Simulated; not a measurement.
Ga25+, 6 electrons, occupied as [He] 2s2 2p1 3d1 (not the ground configuration).

Calculated with a radial shooting solver on a logarithmic mesh with Libxc functionals: Dirac Kohn-Sham, exchange-only PBE, spin-unpolarised, spherical densities, point nucleus; open shells fill j = l - 1/2 first.

Energy parts (eV):
part                  energy
total             -35530.657
kinetic            36488.384
electron-nucleus  -74328.321
Hartree             3133.848
exchange            -824.569

Orbitals (lengths in bohr, moments of r in powers of bohr; <r^-3> diverges for s and p1/2):
orbital,occ.,eigenvalue (eV),<r^-3>
1s1/2,2,-11911.82,-
2s1/2,2,-2622.974,-
2p1/2,1,-2539.117,-
2p3/2,0,-2505.225,1036
3d3/2,1,-1016.948,50.78
3d5/2,0,-1014.457,49.46

The highest occupied level is 3d3/2 at -1016.9 eV. The configuration is held as typed, so some empty levels lie below it. Summed over all electrons, <r^2> = 0.3134 bohr^2, which gives a Langevin (diamagnetic) susceptibility term of -0.248 x 10^-6 cm^3/mol.

Timing: the run behind this took 0.07 s (wall time) on one thread (processor not recorded).
